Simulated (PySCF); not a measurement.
Computed with PySCF with ωB97X-D3(BJ)/def2-TZVP // B3LYP-D3(BJ)/def2-TZVP. Isolated molecules, 0 K electronic values unless said otherwise. One relaxed conformer stands for a flexible species; it need not be the lowest. Excitations are Tamm–Dancoff values on a coarser integration grid. The basis has no diffuse functions, so Rydberg states are missing or too high.

Reference species (SMILES): `BCNB` (neutral, multiplicity 1).

The S1 oscillator strength is 0.007. The S1 excitation (TDA) comes out as 5.54 eV and the HOMO–LUMO gap is 10.80 eV.

After one change: the S1 oscillator strength stays essentially unchanged; the S1 excitation (TDA) falls by 0.87 eV; the HOMO–LUMO gap falls by 1.23 eV.

Problem. Which change was made? The new species is one of these.
(A) `BC(B)N`
(B) `BBCN`
(C) `BBNC`
(D) `BNBC` (B–N–B–C torsion 180°)

Solution. B, `BBCN`
